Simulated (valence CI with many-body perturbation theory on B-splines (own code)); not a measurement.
## E1 line list for Cf66+

Level of theory: relativistic CI+MBPT: four valence electrons over a frozen Dirac-Fock core [Ar] 3d10, a basis of 11 s, 11 p, 9 d, 7 f, 5 g, 2 h, 1 i functions for each j, with the one-electron correlation potential Σ1, the two-electron term Σ2, the three-electron term Σ3, Breit, model QED; selected CI, second order for the rest (own B-spline code, finite nucleus).

The last digits are not significant, and no measured levels were compared; by estimate large intervals hold to a few tenths of a per cent, small ones and those within an open d or f shell to about a per cent.

Lines 51 to 100 of 246 in falling wavelength, among levels below 1440.4 eV, chosen from the strongest by gf and those to the six lowest levels. Wavelengths and rates use the calculated energies. Electric multipoles are in the length gauge, E1 and E2 with the static RPA response of the core. Weak lines are less certain than strong ones. Lines between different terms over intervals too small for the method are left out, as are lines whose strength nearly cancels. The highest levels of a list are the least certain.

Levels are named by their leading jj configuration (3d3/2^4 stands for four electrons in 3d with j = 3/2), which in mixed levels can hold well under half, so a name can repeat and another be missing. Letters in brackets count levels of one name in rising energy.

```tsv
λ vac (nm)	Upper	Lower	A (s⁻¹)	S (a.u.)
6.617	(4s 4p1/2 4p3/2 4d3/2) J=2 [d]	(4s^2 4p3/2 4d3/2) J=3	6.83e+10	4.88e-02
6.194	(4p1/2^2 4p3/2^2) J=2	(4s 4p1/2 4p3/2^2) J=2 [a]	3.59e+10	2.11e-02
6.021	(4s^2 4p3/2^2) J=2	(4s^2 4p1/2 4d3/2) J=2	5.68e+07	3.06e-05
5.608	(4s 4p1/2^2 4d3/2) J=1	(4s 4p1/2^2 4p3/2) J=1	5.31e+10	1.39e-02
5.562	(4s 4p1/2 4p3/2 4d3/2) J=2 [a]	(4s 4p1/2 4p3/2^2) J=3	4.28e+10	1.82e-02
5.457	(4s 4p1/2^2 4d3/2) J=2	(4s 4p1/2^2 4p3/2) J=1	9.20e+09	3.69e-03
5.421	(4s 4p1/2 4p3/2 4d3/2) J=2 [b]	(4s 4p1/2 4p3/2^2) J=2 [b]	4.69e+10	1.84e-02
5.293	(4s^2 4p1/2 4d3/2) J=2	(4s^2 4p1/2 4p3/2) J=2	4.59e+10	1.68e-02
5.158	(4s^2 4p1/2 4d3/2) J=2	(4s^2 4p1/2 4p3/2) J=1	3.13e+09	1.06e-03
5.118	(4s 4p1/2^2 4d3/2) J=1	(4s 4p1/2^2 4p3/2) J=2	1.57e+10	3.12e-03
4.992	(4s 4p1/2^2 4d3/2) J=2	(4s 4p1/2^2 4p3/2) J=2	5.92e+10	1.82e-02
4.784	(4s^2 4p3/2^2) J=2	(4s 4p1/2^2 4p3/2) J=1	4.67e+08	1.26e-04
4.709	(4s^2 4p1/2 4d3/2) J=1	(4s^2 4p1/2 4p3/2) J=2	1.59e+07	2.45e-06
4.655	(4s 4p1/2^2 4d5/2) J=3	(4s^2 4p1/2 4d3/2) J=2	1.86e+08	6.49e-05
4.601	(4s^2 4p1/2 4d3/2) J=1	(4s^2 4p1/2 4p3/2) J=1	3.46e+10	4.99e-03
4.545	(4s^2 4p3/2^2) J=0	(4s 4p1/2^2 4p3/2) J=1	1.11e+09	5.15e-05
4.452	(4s 4p1/2^2 4d5/2) J=2	(4s^2 4p1/2 4d3/2) J=2	1.87e+09	4.07e-04
4.422	(4s^2 4p3/2^2) J=2	(4s 4p1/2^2 4p3/2) J=2	9.56e+08	2.04e-04
4.344	(4s 4p1/2^2 4f7/2) J=3	(4s 4p1/2^2 4d5/2) J=2	4.27e+11	1.21e-01
4.300	(4s^2 4p1/2 4f7/2) J=3	(4s^2 4p1/2 4d5/2) J=3	4.21e+10	1.16e-02
4.293	(4s^2 4p1/2 4f7/2) J=4	(4s^2 4p1/2 4d5/2) J=3	4.30e+11	1.51e-01
4.274	(4s^2 4p1/2 4f7/2) J=3	(4s^2 4p1/2 4d5/2) J=2	5.16e+11	1.39e-01
4.247	(4s 4p1/2^2 4f7/2) J=4	(4s 4p1/2^2 4d5/2) J=3	3.96e+11	1.35e-01
3.932	(4s 4p1/2 4p3/2 4d5/2) J=1 [a]	(4s 4p1/2 4p3/2^2) J=1 [b]	1.76e+11	1.58e-02
3.869	(4s 4p1/2 4p3/2 4d5/2) J=2 [b]	(4s 4p1/2 4p3/2^2) J=2 [b]	2.77e+11	3.95e-02
3.852	(4s 4p1/2 4p3/2 4d5/2) J=2 [b]	(4s 4p1/2 4p3/2^2) J=1 [a]	9.07e+10	1.28e-02
3.801	(4s^2 4d3/2^2) J=2	(4s 4p1/2 4p3/2^2) J=2 [b]	7.00e+10	9.49e-03
3.772	(4s 4p1/2 4p3/2 4d5/2) J=1 [b]	(4s 4p1/2 4p3/2^2) J=1 [b]	2.14e+11	1.70e-02
3.745	(4s 4p1/2 4p3/2 4d5/2) J=1 [b]	(4s 4p1/2 4p3/2^2) J=2 [b]	1.70e+11	1.32e-02
3.742	(4s 4p1/2 4p3/2 4d5/2) J=1 [a]	(4s 4p1/2 4p3/2^2) J=0	3.37e+11	2.61e-02
3.737	(4s 4p1/2^2 4d5/2) J=2	(4s 4p1/2^2 4p3/2) J=1	8.19e+11	1.05e-01
3.737	(4s 4p1/2 4p3/2 4d5/2) J=3 [a]	(4s 4p1/2 4p3/2^2) J=3	1.06e+11	1.91e-02
3.707	(4s^2 4p3/2 4d5/2) J=2	(4s^2 4p3/2^2) J=2	7.31e+11	9.20e-02
3.681	(4s^2 4p1/2 4d5/2) J=2	(4s^2 4p1/2 4p3/2) J=2	1.49e+11	1.83e-02
3.672	(4s 4p1/2 4p3/2 4d5/2) J=1 [c]	(4s 4p1/2 4p3/2^2) J=1 [b]	1.82e+11	1.34e-02
3.672	(4s 4p1/2 4p3/2 4d5/2) J=2 [a]	(4s 4p1/2 4p3/2^2) J=2 [a]	7.12e+11	8.70e-02
3.666	(4s 4p1/2 4p3/2 4d5/2) J=3 [b]	(4s 4p1/2 4p3/2^2) J=3	6.63e+11	1.13e-01
3.662	(4s^2 4p1/2 4d5/2) J=3	(4s^2 4p1/2 4p3/2) J=2	9.62e+11	1.63e-01
3.660	(4s 4p1/2 4p3/2 4d5/2) J=0	(4s 4p1/2 4p3/2^2) J=1 [b]	8.71e+11	2.11e-02
3.651	(4s 4p1/2 4p3/2 4d5/2) J=2 [c]	(4s 4p1/2 4p3/2^2) J=1 [b]	1.76e+11	2.11e-02
3.646	(4s^2 4p1/2 4f5/2) J=2	(4s^2 4p1/2 4d3/2) J=1	5.45e+11	6.51e-02
3.638	(4s 4p1/2^2 4d5/2) J=3	(4s 4p1/2^2 4p3/2) J=2	9.20e+11	1.53e-01
3.631	(4s 4p1/2 4p3/2 4d5/2) J=1 [c]	(4s 4p1/2 4p3/2^2) J=1 [a]	1.03e+12	7.28e-02
3.626	(4s 4p1/2 4p3/2 4d5/2) J=4 [b]	(4s 4p1/2 4p3/2^2) J=3	6.53e+11	1.38e-01
3.626	(4s 4p1/2 4p3/2 4d5/2) J=2 [c]	(4s 4p1/2 4p3/2^2) J=2 [b]	2.13e+11	2.51e-02
3.622	(4s 4p1/2 4p3/2 4d5/2) J=2 [b]	(4s 4p1/2 4p3/2^2) J=3	1.99e+11	2.34e-02
3.619	(4s 4p1/2 4p3/2 4d5/2) J=0	(4s 4p1/2 4p3/2^2) J=1 [a]	3.98e+11	9.32e-03
3.616	(4s^2 4p3/2 4d5/2) J=1	(4s^2 4p3/2^2) J=0	1.21e+12	8.50e-02
3.615	(4s^2 4p1/2 4d5/2) J=2	(4s^2 4p1/2 4p3/2) J=1	1.09e+12	1.27e-01
3.610	(4s 4p1/2 4p3/2 4d5/2) J=2 [c]	(4s 4p1/2 4p3/2^2) J=1 [a]	6.79e+11	7.88e-02
```

Timing: the calculation behind this needed 3.1 min (wall time) on one thread of Arm Neoverse V2. The host was shared with other jobs.
